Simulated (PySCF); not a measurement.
A calculated (UHF, PySCF 2.14, cc-pVDZ-X2C, scalar relativity by spin-free X2C-1e) atom or ion has these occupied shells.

```json
{"shell": "1s α", "electrons": "1", "orbital energy (eV)": "-135692.3", "rms radius, mean of both spins (bohr)": "0.0138"}
{"shell": "1s β", "electrons": "1", "orbital energy (eV)": "-135692.3", "rms radius, mean of both spins (bohr)": "0.0138"}
{"shell": "2s α", "electrons": "1", "orbital energy (eV)": "-26195.4", "rms radius, mean of both spins (bohr)": "0.0561"}
{"shell": "2s β", "electrons": "1", "orbital energy (eV)": "-26195.3", "rms radius, mean of both spins (bohr)": "0.0561"}
{"shell": "2p α", "electrons": "3", "orbital energy (eV)": "-21490.9", "rms radius, mean of both spins (bohr)": "0.0538"}
{"shell": "2p β", "electrons": "3", "orbital energy (eV)": "-21490.8", "rms radius, mean of both spins (bohr)": "0.0538"}
{"shell": "3s α", "electrons": "1", "orbital energy (eV)": "-6849.3", "rms radius, mean of both spins (bohr)": "0.143"}
{"shell": "3s β", "electrons": "1", "orbital energy (eV)": "-6848.0", "rms radius, mean of both spins (bohr)": "0.143"}
{"shell": "3p α", "electrons": "3", "orbital energy (eV)": "-5542.6", "rms radius, mean of both spins (bohr)": "0.150"}
{"shell": "3p β", "electrons": "3", "orbital energy (eV)": "-5541.1", "rms radius, mean of both spins (bohr)": "0.150"}
{"shell": "3d α", "electrons": "5", "orbital energy (eV)": "-4413.8", "rms radius, mean of both spins (bohr)": "0.138"}
{"shell": "3d β", "electrons": "5", "orbital energy (eV)": "-4412.2", "rms radius, mean of both spins (bohr)": "0.138"}
{"shell": "4s α", "electrons": "1", "orbital energy (eV)": "-1866.7", "rms radius, mean of both spins (bohr)": "0.307"}
{"shell": "4s β", "electrons": "1", "orbital energy (eV)": "-1865.8", "rms radius, mean of both spins (bohr)": "0.307"}
{"shell": "4p α", "electrons": "3", "orbital energy (eV)": "-1432.6", "rms radius, mean of both spins (bohr)": "0.332"}
{"shell": "4p β", "electrons": "3", "orbital energy (eV)": "-1431.8", "rms radius, mean of both spins (bohr)": "0.332"}
{"shell": "4d α", "electrons": "5", "orbital energy (eV)": "-999.90", "rms radius, mean of both spins (bohr)": "0.347"}
{"shell": "4d β", "electrons": "5", "orbital energy (eV)": "-999.02", "rms radius, mean of both spins (bohr)": "0.347"}
{"shell": "4f α", "electrons": "7", "orbital energy (eV)": "-569.25", "rms radius, mean of both spins (bohr)": "0.340"}
{"shell": "4f β", "electrons": "7", "orbital energy (eV)": "-567.19", "rms radius, mean of both spins (bohr)": "0.340"}
{"shell": "5s α", "electrons": "1", "orbital energy (eV)": "-454.16", "rms radius, mean of both spins (bohr)": "0.628"}
{"shell": "5s β", "electrons": "1", "orbital energy (eV)": "-449.40", "rms radius, mean of both spins (bohr)": "0.628"}
{"shell": "5p α", "electrons": "3", "orbital energy (eV)": "-313.79", "rms radius, mean of both spins (bohr)": "0.706"}
{"shell": "5p β", "electrons": "3", "orbital energy (eV)": "-307.29", "rms radius, mean of both spins (bohr)": "0.706"}
{"shell": "5d α", "electrons": "5", "orbital energy (eV)": "-164.00", "rms radius, mean of both spins (bohr)": "0.828"}
{"shell": "5d β", "electrons": "5", "orbital energy (eV)": "-154.25", "rms radius, mean of both spins (bohr)": "0.828"}
{"shell": "6s α", "electrons": "1", "orbital energy (eV)": "-82.106", "rms radius, mean of both spins (bohr)": "1.39"}
{"shell": "6s β", "electrons": "1", "orbital energy (eV)": "-77.289", "rms radius, mean of both spins (bohr)": "1.39"}
{"shell": "6p α", "electrons": "3", "orbital energy (eV)": "-44.032", "rms radius, mean of both spins (bohr)": "1.71"}
{"shell": "6p β", "electrons": "3", "orbital energy (eV)": "-40.623", "rms radius, mean of both spins (bohr)": "1.71"}
{"shell": "5f α", "electrons": "7", "orbital energy (eV)": "-26.440", "rms radius, mean of both spins (bohr)": "1.22"}
{"shell": "5f β", "electrons": "2", "orbital energy (eV)": "-22.067", "rms radius, mean of both spins (bohr)": "1.22"}
{"shell": "7s α", "electrons": "1", "orbital energy (eV)": "-12.481", "rms radius, mean of both spins (bohr)": "3.82"}
{"shell": "7s β", "electrons": "1", "orbital energy (eV)": "-12.248", "rms radius, mean of both spins (bohr)": "3.82"}
```

(1) Name the element and its charge.

Answers

(1) Cf+ (californium, charge +1), in [Rn] 5f9 7s2, one real determinant (an excited configuration).
